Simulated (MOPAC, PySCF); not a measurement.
C$_{5}$H$_{8}$O, SMILES `C=CC(=C)OC` (C–C–C–O torsion 0°, C–C–O–C torsion 0°), neutral singlet in the gas phase. 

Cartesian coordinates (Å):
```xyz
14

C      2.0295     1.0699    -0.7735
C      1.6097     0.0367    -0.0470
C      0.2092    -0.2984     0.2054
C     -0.1452    -1.3574     0.9490
O     -0.6552     0.5655    -0.3858
C     -2.0415     0.3384    -0.2090
H      3.0849     1.2572    -0.9182
H      1.3303     1.7508    -1.2392
H      2.3253    -0.6351     0.4122
H      0.6262    -1.9812     1.3741
H     -1.1694    -1.6273     1.1510
H     -2.5508     1.1294    -0.7541
H     -2.3362    -0.6343    -0.6134
H     -2.3168     0.3858     0.8486
```
Charge 0, multiplicity 1.

All levels are single points at this geometry (B3LYP-D3(BJ)/def2-TZVP); Pople sets use spherical d functions. Orbital energies aren't observables, and empty levels follow the basis.

B3LYP/6-311+G** in PySCF gives HOMO (eV) = -6.29.

### Question
Estimate the HOMO (eV) from each of these levels: B3LYP-D3(BJ)/def2-TZVP in PySCF; B3LYP/3-21G in PySCF; B3LYP/6-31G* in PySCF; PBE/6-31G* in PySCF; HF/3-21G in PySCF; HF/STO-3G in PySCF; AM1 in MOPAC; PM6 in MOPAC.

### Answer

```json
[
 {"level": "B3LYP-D3(BJ)/def2-TZVP in PySCF", "HOMO (eV)": "-6.26"},
 {"level": "B3LYP/3-21G in PySCF", "HOMO (eV)": "-5.84"},
 {"level": "B3LYP/6-31G* in PySCF", "HOMO (eV)": "-5.87"},
 {"level": "PBE/6-31G* in PySCF", "HOMO (eV)": "-5.01"},
 {"level": "HF/3-21G in PySCF", "HOMO (eV)": "-8.50"},
 {"level": "HF/STO-3G in PySCF", "HOMO (eV)": "-6.68"},
 {"level": "AM1 in MOPAC", "HOMO (eV)": "-9.03"},
 {"level": "PM6 in MOPAC", "HOMO (eV)": "-9.08"}
]
```
